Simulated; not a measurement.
The thulium ion Tm21+, 48 electrons, occupied as [Ar] 3d10 4s2 4p5.5 4d10 4f2 5s0.5 (fractional occupations, a model configuration).

Method: Dirac Kohn-Sham, XLYP, spin-unpolarised, spherical densities, finite nucleus; open shells are shared between the two j in proportion to 2j + 1; Fermi nuclear charge, rms radius 5.2256 fm; computed with a radial shooting solver on a logarithmic mesh with Libxc functionals.

Energy parts (hartree):
part                       energy
total                 -13405.1198
kinetic                14860.0731
electron-nucleus      -32127.2768
Hartree                 4127.1497
exchange-correlation    -265.0659

Orbitals (lengths in bohr, moments of r in powers of bohr):
1s1/2: occ. 2; eigenvalue (hartree) -2198.301; <1/r> 79.07
2s1/2: occ. 2; eigenvalue (hartree) -389.2479; <1/r> 19.05
2p1/2: occ. 2; eigenvalue (hartree) -372.0842; <1/r> 19.03
2p3/2: occ. 4; eigenvalue (hartree) -336.0631; <1/r> 16.42
3s1/2: occ. 2; eigenvalue (hartree) -104.9363; <1/r> 6.989
3p1/2: occ. 2; eigenvalue (hartree) -97.39007; <1/r> 6.905
3p3/2: occ. 4; eigenvalue (hartree) -89.75859; <1/r> 6.240
3d3/2: occ. 4; eigenvalue (hartree) -76.86929; <1/r> 6.121
3d5/2: occ. 6; eigenvalue (hartree) -75.20468; <1/r> 5.959
4s1/2: occ. 2; eigenvalue (hartree) -37.20357; <1/r> 3.064
4p1/2: occ. 1.83333; eigenvalue (hartree) -34.10559; <1/r> 2.974
4p3/2: occ. 3.66667; eigenvalue (hartree) -32.15011; <1/r> 2.756
4d3/2: occ. 4; eigenvalue (hartree) -27.00762; <1/r> 2.596
4d5/2: occ. 6; eigenvalue (hartree) -26.61779; <1/r> 2.544
4f5/2: occ. 0.857143; eigenvalue (hartree) -20.30349; <1/r> 2.291
4f7/2: occ. 1.14286; eigenvalue (hartree) -20.21651; <1/r> 2.274
5s1/2: occ. 0.5; eigenvalue (hartree) -18.08726; <1/r> 1.548
5p1/2: occ. 0; eigenvalue (hartree) -16.81658; <1/r> 1.490
5p3/2: occ. 0; eigenvalue (hartree) -16.18835; <1/r> 1.412
5d3/2: occ. 0; eigenvalue (hartree) -14.11351; <1/r> 1.314
5d5/2: occ. 0; eigenvalue (hartree) -13.98774; <1/r> 1.297
5f5/2: occ. 0; eigenvalue (hartree) -11.57993; <1/r> 1.163
5f7/2: occ. 0; eigenvalue (hartree) -11.55073; <1/r> 1.158
6s1/2: occ. 0; eigenvalue (hartree) -10.94345; <1/r> 0.9537

The highest occupied level is 5s1/2 at -492.18 eV. The electron density at the nucleus is 9.504e+05 e/bohr^3.

Cost: the calculation behind this took 0.19 s (wall time) on one thread (processor not recorded).
